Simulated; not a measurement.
All-electron atom: Np3+ in [Rn] 5f3 6f1 (not the ground configuration). Method: Dirac Kohn-Sham, PBE, spin-unpolarised, spherical densities, finite nucleus; open shells fill j = l - 1/2 first; Fermi nuclear charge, rms radius 5.7436 fm; computed with a radial shooting solver on a logarithmic mesh with Libxc functionals.

Spin-orbit splittings of the eigenvalues, e(l+1/2) - e(l-1/2), with zeta = 2 splitting/(2l+1) and mean radii in bohr:

shell  occ.  splitting (eV)  zeta (eV)  <r> j=l-1/2  <r> j=l+1/2
2p        6            4039       2692      0.04494      0.05531
3p        6           933.1      622.1       0.1359       0.1546
3d       10           188.3      75.30       0.1332       0.1387
4p        6           244.6      163.1       0.3126       0.3493
4d       10           44.86      17.94       0.3456       0.3566
4f       14           11.80      3.372       0.3448       0.3502
5p        6           58.75      39.16       0.6786       0.7572
5d       10           8.789      3.516       0.8440       0.8714
5f        3           1.093     0.3123        1.271        1.298
6p        6           10.56      7.038        1.559        1.758
6d        0           1.045     0.4181        2.316        2.394
6f        1         0.07513    0.02147        4.585        4.626
7p        0           2.016      1.344        3.572        3.941
7f        0         0.04063    0.01161        8.141        8.196

Cost: the calculation behind this took 0.24 s of wall time on one thread (processor not recorded).
